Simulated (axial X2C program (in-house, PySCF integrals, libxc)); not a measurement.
Spin–orbit effects down a group: molecules with Ge, PBE0

All values come from calculations with an axial X2C code built on PySCF integrals, spin-free (one-electron X2C) or two-component (2c: spin–orbit coupling with atomic mean-field Coulomb and Gaunt terms, which also bring small scalar terms), in Dyall basis sets with cores contracted in-house; open shells are unrestricted.

Basis sets: At dyall-cv3z, Br dyall-cv3z, Cl dyall-av3z, F dyall-av3z, Ge dyall-cv3z, I dyall-cv3z.

| molecule | spin-free state | Re (Å) | ωe (cm⁻¹) | De (eV) | 2c state | Re 2c (Å) | ωe 2c (cm⁻¹) | De 2c (eV) |
| --- | --- | --- | --- | --- | --- | --- | --- | --- |
| GeF | M_S = 1/2, Λ = 1 | 1.753 | 657.7 | 5.17 | Ω = 1/2 | 1.754 | 656.4 | n/a |
| GeCl | M_S = 1/2, Λ = 1 | 2.177 | 400.3 | 4.05 | Ω = 1/2 | 2.178 | 399.5 | n/a |
| GeBr | M_S = 1/2, Λ = 1 | 2.321 | 293.5 | 3.62 | Ω = 1/2 | 2.322 | 293.1 | n/a |
| GeI | M_S = 1/2, Λ = 1 | 2.526 | 242.1 | 3.13 | Ω = 1/2 | 2.527 | 241.2 | n/a |
| GeAt | M_S = 1/2, Λ = 1 | 2.610 | 215.6 | 2.89 | Ω = 1/2 | 2.627 | 208.3 | n/a |

Each entry is the lowest single determinant of a limited PBE0 search at one distance. De goes to single-determinant-based atoms at the same level (for ions the charge split of lowest energy) and is withheld (n/a) where an atom does not fit its ground term or J level. Main or longest-lived isotopes. The functionals have no current term, which raises determinants with orbital currents.

Cost: 10 timed runs behind this (inputs of 2 atoms) needed 4.1 to 28 s of wall time each (median 7.6 s), on one thread of Arm Neoverse V1 or Intel Xeon at 2.3 GHz. The hosts were shared, so the times are rough.
